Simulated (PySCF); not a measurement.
## C4H7Cl2F2(+)

The system: C4H7Cl2F2(+), a small molecule (built as: C site whose three back bonds go to CH3, F, Cl); charge +1, singlet. The structure, one conformer, was relaxed in the gas phase by PBE0-D3(BJ)/def2-SVP. No frequency run checks that it is a minimum.

SMILES: CC(F)(Cl)[H]C(C)(F)Cl (charge +1)

```csv
atom,x (Å),y (Å),z (Å)
C1,-1.070,0.771,-0.212
C2,-1.191,1.167,1.213
F3,-1.792,-0.261,-0.572
Cl4,-0.974,1.984,-1.407
H5,0.134,0.283,-0.303
C6,1.281,-0.325,-0.283
C7,0.949,-1.734,-0.614
F8,1.660,-0.111,0.953
Cl9,2.124,0.620,-1.426
H10,-1.115,0.281,1.859
H11,-2.193,1.611,1.351
H12,-0.434,1.913,1.486
H13,1.895,-2.304,-0.635
H14,0.471,-1.810,-1.599
H15,0.303,-2.163,0.165
```

Shieldings: GIAO PBE0/pcSseg-1. Shifts are against computed references at the same level: C TMS (σ 184.4 ppm), H TMS (σ 31.27 ppm). Core levels by delta-SCF with SCAN, pcX-2 on the ionised atom and pcseg-1 elsewhere, spin-free X2C (2p3/2 is the spin-free 2p value less a third of a first-order spin-orbit splitting); from the vacuum level, for chosen atoms.

Give the NMR and core-level values of the distinct atoms.


| atoms | bonded to | σ (ppm) | δ (ppm) | core level (eV) |
| --- | --- | --- | --- | --- |
| C1 C6 | 1 C + 1 Cl + 1 F + 1 H | 6.3 | 178.1 | 1s 300.62 |
| C2 C7 | 1 C + 3 H | 152.3 | 32.1 | 1s 296.39 |
| F3 F8 | 1 C | 161.0 | - | 1s 698.86 |
| Cl4 Cl9 | 1 C | 480.5 | - | 2p3/2 211.85 |
| H5 | 2 C | 26.56 | 4.71 | - |
| H10 H11 H12 | 1 C | 28.34 | 2.93 | - |
| H13 H14 H15 | 1 C | 28.35 | 2.91 | - |

Values are those of this one static structure, with the three H of a rotating XH3 group averaged; atoms that internal rotation interchanges would show their mean in an NMR spectrum.

The core-hole state of C1 is spin-contaminated (⟨S²⟩ 0.81 against 0.75 for a pure doublet), so that value and differences from it are less sure.

Which of C1, C2 holds its core electrons tightest, and by how much against the loosest?

C1 (bonded to 1 C + 1 Cl + 1 F + 1 H), by 4.23 eV over C2 (bonded to 1 C + 3 H).

By CAM-B3LYP/def2-SVPD (TDDFT singlets, Tamm-Dancoff triplets, ionisation by delta-SCF), where does absorption start, and what does vertical ionisation take?

The lowest singlet lies at 4.65 eV (f 0.038), the strongest of the first 6 at 5.34 eV (f 0.370), the lowest triplet at 3.49 eV; vertical ionisation takes 16.31 eV.
